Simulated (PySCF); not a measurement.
Isomers of C8H16N2, mass 140.131 u with the commonest isotopes. Level of theory: PBE0/pcSseg-1 in PySCF (dipole) on a GFN2-xTB geometry, gas phase. One conformer each, none proved a minimum here; rigid rotors.

Question: Order these by radius of gyration √(Σ m r²/M), largest first.
A. `[CH2:1]=[CH:2][CH2:3][N:4]([N:5]=[CH2:6])[C:7]([CH3:8])([CH3:9])[CH3:10]` with C1–C2–C3–N4 -3°, C2–C3–N4–N5 85°, C3–N4–N5–C6 -10°
B. `[CH2:1]=[CH:2][N:3]1[CH2:4][CH2:5][CH2:6][N:7]1[CH:8]([CH3:9])[CH3:10]` with C1–C2–N3–C4 26°, C6–N7–C8–C9 73°, C2–N3–C4–C5 145°, N3–C4–C5–C6 -18°, C4–C5–C6–N7 29°, C5–C6–N7–C8 96°
C. `[CH2:1]=[CH:2][N:3]1[CH2:4][CH2:5][CH2:6][N:7]1[CH2:8][CH2:9][CH3:10]` with C1–C2–N3–C4 25°, C6–N7–C8–C9 84°, N7–C8–C9–C10 174°, C2–N3–C4–C5 143°, N3–C4–C5–C6 -19°, C4–C5–C6–N7 33°, C5–C6–N7–C8 87°
D. `[CH3:1][CH2:2][NH:3][N:4]=[C:5]1[CH2:6][CH2:7][CH2:8][CH2:9][CH2:10]1` with C1–C2–N3–N4 -79°, C2–N3–N4–C5 158°, N4–C5–C6–C7 -126°, C5–C6–C7–C8 -55°, C6–C7–C8–C9 59°, C7–C8–C9–C10 -59°

Answer: D (2.489 Å), C (2.421 Å), B (2.191 Å), A (2.151 Å).

Question: Order these by rotational constant B, smallest first.
A. `[CH3:1][C:2]1=[N:3][NH:4][CH2:5][C@H:6]1[C:7]([CH3:8])([CH3:9])[CH3:10]` with C2–N3–N4–C5 -11°, N3–N4–C5–C6 15°, N4–C5–C6–C7 -139°, C1–C2–C6–C5 180°
B. `[CH2:1]=[CH:2][N:3]1[CH2:4][CH2:5][CH2:6][N:7]1[CH:8]([CH3:9])[CH3:10]` with C1–C2–N3–C4 26°, C6–N7–C8–C9 73°, C2–N3–C4–C5 145°, N3–C4–C5–C6 -18°, C4–C5–C6–N7 29°, C5–C6–N7–C8 96°
C. `[CH2:1]=[CH:2][N:3]1[CH2:4][CH2:5][CH2:6][N:7]1[CH2:8][CH2:9][CH3:10]` with C1–C2–N3–C4 25°, C6–N7–C8–C9 84°, N7–C8–C9–C10 174°, C2–N3–C4–C5 143°, N3–C4–C5–C6 -19°, C4–C5–C6–N7 33°, C5–C6–N7–C8 87°
D. `[CH2:1]=[CH:2][CH2:3][N:4]([N:5]=[CH2:6])[C:7]([CH3:8])([CH3:9])[CH3:10]` with C1–C2–C3–N4 -3°, C2–C3–N4–N5 85°, C3–N4–N5–C6 -10°
E. `[CH3:1][CH2:2][NH:3][N:4]=[C:5]1[CH2:6][CH2:7][CH2:8][CH2:9][CH2:10]1` with C1–C2–N3–N4 -79°, C2–N3–N4–C5 158°, N4–C5–C6–C7 -126°, C5–C6–C7–C8 -55°, C6–C7–C8–C9 59°, C7–C8–C9–C10 -59°

Answer: E (668.2 MHz), C (803.6 MHz), B (1023 MHz), D (1118 MHz), A (1156 MHz).

Question: Order these by rotational constant A, smallest first.
A. `[CH2:1]=[CH:2][N:3]1[CH2:4][CH2:5][CH2:6][N:7]1[CH2:8][CH2:9][CH3:10]` with C1–C2–N3–C4 25°, C6–N7–C8–C9 84°, N7–C8–C9–C10 174°, C2–N3–C4–C5 143°, N3–C4–C5–C6 -19°, C4–C5–C6–N7 33°, C5–C6–N7–C8 87°
B. `[CH2:1]=[CH:2]/[C:3](=[N:4]\[NH2:5])[C:6]([CH3:7])([CH3:8])[CH2:9][CH3:10]` with C1–C2–C3–N4 45°, C3–N4–N5–H 21° and 154°, C2–C3–C6–C7 -93°, C3–C6–C9–C10 -65°
C. `[CH3:1][C:2]1=[N:3][NH:4][CH2:5][C@H:6]1[C:7]([CH3:8])([CH3:9])[CH3:10]` with C2–N3–N4–C5 -11°, N3–N4–C5–C6 15°, N4–C5–C6–C7 -139°, C1–C2–C6–C5 180°
D. `[CH2:1]=[CH:2][CH2:3][N:4]([N:5]=[CH2:6])[C:7]([CH3:8])([CH3:9])[CH3:10]` with C1–C2–C3–N4 -3°, C2–C3–N4–N5 85°, C3–N4–N5–C6 -10°
E. `[CH3:1][CH2:2][NH:3][N:4]=[C:5]1[CH2:6][CH2:7][CH2:8][CH2:9][CH2:10]1` with C1–C2–N3–N4 -79°, C2–N3–N4–C5 158°, N4–C5–C6–C7 -126°, C5–C6–C7–C8 -55°, C6–C7–C8–C9 59°, C7–C8–C9–C10 -59°
F. `[CH2:1]=[CH:2][N:3]1[CH2:4][CH2:5][CH2:6][N:7]1[CH:8]([CH3:9])[CH3:10]` with C1–C2–N3–C4 26°, C6–N7–C8–C9 73°, C2–N3–C4–C5 145°, N3–C4–C5–C6 -18°, C4–C5–C6–N7 29°, C5–C6–N7–C8 96°

Answer: B (1632 MHz), D (1744 MHz), C (1903 MHz), F (1979 MHz), A (2140 MHz), E (2642 MHz).

```tsv
SMILES	point group	Ia (u·Å²)	Ib (u·Å²)	Ic (u·Å²)	κ	μa (D)	μb (D)	μc (D)
C=CCN(N=C)C(C)(C)C	C1	289.74	452.06	555.40	-0.50	0.11	1.47	0.95
C=CN1CCCN1C(C)C	C1	255.31	494.15	596.20	-0.69	1.67	1.53	0.13
C=C/C(=N\N)C(C)(C)CC	C1	309.60	490.42	550.49	-0.69	1.43	0.94	0.62
CC1=NNC[C@H]1C(C)(C)C	C1	265.50	437.03	576.69	-0.45	2.24	0.76	0.22
C=CN1CCCN1CCC	C1	236.11	628.86	777.31	-0.79	1.21	2.01	0.27
CCNN=C1CCCCC1	C1	191.29	756.30	788.68	-0.97	0.37	1.69	0.63
```

Timing: 6 timed runs behind this (PBE0/pcSseg-1 NMR shielding; inputs of 26 atoms) needed 37 s to 3.2 min of wall time each (median 96 s), on one thread of AMD EPYC 9R45 or Arm Neoverse V1 (where recorded). Some hosts were shared with other jobs, which can slow a run.
